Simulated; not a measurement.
W(CH)Cl3 (CHCl3W), relaxed as a singlet with RKS PBE-D4/def2-SVP, starting from the GFN2-xTB geometry. Force threshold 0.02 eV/Å.

In the def2 sets W takes a core potential; there is no spin–orbit coupling. The restricted singlet is unstable towards broken spin symmetry in Hartree–Fock (as tested in another run); at PBE-D4/def2-SVP this wasn't settled.

Start:

```tsv
atom	x (Å)	y (Å)	z (Å)
W1	0.4592	0.1718	-0.0154
C2	-1.2767	-0.4806	0.0434
H3	-2.2829	-0.8596	0.0796
Cl4	1.6638	-1.1628	1.2854
Cl5	0.3593	2.2536	0.7526
Cl6	1.0773	0.0777	-2.1456
```

```json
{"step": "1", "energy (eV)": "-40422.2321", "largest force component (eV/Å)": "4.639", "SCF passes": "30"}
{"step": "2", "energy (eV)": "-40422.5561", "largest force component (eV/Å)": "0.486", "SCF passes": "35"}
{"step": "3", "energy (eV)": "-40422.5640", "largest force component (eV/Å)": "0.081", "SCF passes": "30"}
{"step": "4", "energy (eV)": "-40422.5648", "largest force component (eV/Å)": "0.030", "SCF passes": "30"}
{"step": "5", "energy (eV)": "-40422.5648", "largest force component (eV/Å)": "0.003", "SCF passes": "33"}
```

Force components are those of the run's own axes.

End:

```
atom    x (Å)    y (Å)    z (Å)
  W1   0.4634   0.1744  -0.0161
  C2  -1.1762  -0.4429   0.0408
  H3  -2.2056  -0.8304   0.0766
 Cl4   1.6275  -1.2461   1.3388
 Cl5   0.2722   2.3026   0.7856
 Cl6   1.0187   0.0423  -2.2257
```

By distances, no bond broke or formed. The bond that changes most is W1–C2, from 1.86 to 1.75 Å (atoms count from 1).

No frequencies were taken in this run, so the end may be a saddle point.

Hardware: 4 threads of Arm Neoverse V2 on a shared host. Wall time 8 s.
